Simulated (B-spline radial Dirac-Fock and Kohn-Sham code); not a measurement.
**Magnetic form factor of the 5f shell of Md**

System: the free mendelevium atom, [Rn] 5f13 6d2 (not the ground configuration).

The run's input, task.json:

```json
{"items": [{
  "Z": 101,
  "q": 0,
  "cfg": [[1, 0, 2], [2, 0, 2], [2, 1, 6], [3, 0, 2], [3, 1, 6], [3, 2, 10], [4, 0, 2], [4, 1, 6], [4, 2, 10], [4, 3, 14], [5, 0, 2], [5, 1, 6], [5, 2, 10], [5, 3, 13], [6, 0, 2], [6, 1, 6], [6, 2, 2]],
  "A": 258,
  "rrms": 5.8921,
  "do": ["scatter"],
  "s": [0.0, 0.05, 0.1, 0.15, 0.2, 0.25, 0.3, 0.35, 0.4, 0.45, 0.5, 0.6, 0.7, 0.8, 0.9, 1.0, 1.1, 1.2, 1.4, 1.6, 1.8, 2.0, 2.5, 3.0, 3.5, 4.0, 5.0, 6.0],
  "pz": [0, 0.1, 0.14, 0.2, 0.28, 0.4, 0.57, 0.81, 1.1, 1.6, 2.3, 3.3, 4.6, 6.6, 9.3, 13.0, 19.0, 26.0, 38.0, 53.0, 75.0],
  "hv_scatter": [1000, 2000, 5000, 10000, 30000, 50000, 100000, 200000]
}]}
```

Launch: `python xray_run.py task.json out`

Calculated with a radial finite-basis atomic code, using Dirac-Fock densities. ⟨j_K⟩ is the integral of the 5f radial density with the spherical Bessel function j_K(4πsr), s = sin θ/λ.

```
s (Å⁻¹)     ⟨j0⟩     ⟨j2⟩    ⟨j4⟩    ⟨j6⟩
      0   1.0000   0.0000  0.0000  0.0000
   0.05   0.9743   0.0102  0.0001  0.0000
    0.1   0.9024   0.0379  0.0008  0.0000
   0.15   0.7974   0.0759  0.0036  0.0002
    0.2   0.6749   0.1162  0.0093  0.0007
   0.25   0.5487   0.1526  0.0181  0.0019
    0.3   0.4289   0.1810  0.0293  0.0040
   0.35   0.3217   0.1998  0.0420  0.0072
    0.4   0.2304   0.2090  0.0552  0.0114
   0.45   0.1557   0.2095  0.0679  0.0163
    0.5   0.0970   0.2028  0.0794  0.0219
    0.6   0.0212   0.1745  0.0965  0.0339
    0.7  -0.0131   0.1365  0.1047  0.0454
    0.8  -0.0214   0.0977  0.1045  0.0549
    0.9  -0.0159   0.0638  0.0976  0.0615
      1  -0.0049   0.0370  0.0863  0.0649
    1.1   0.0066   0.0178  0.0726  0.0654
    1.2   0.0160   0.0055  0.0584  0.0632
    1.4   0.0258  -0.0040  0.0328  0.0533
    1.6   0.0254  -0.0022  0.0145  0.0401
```

Radial moments of the shell: ⟨r²⟩ = 1.421, ⟨r⁴⟩ = 4.710, ⟨r⁶⟩ = 36.68 in powers of bohr.
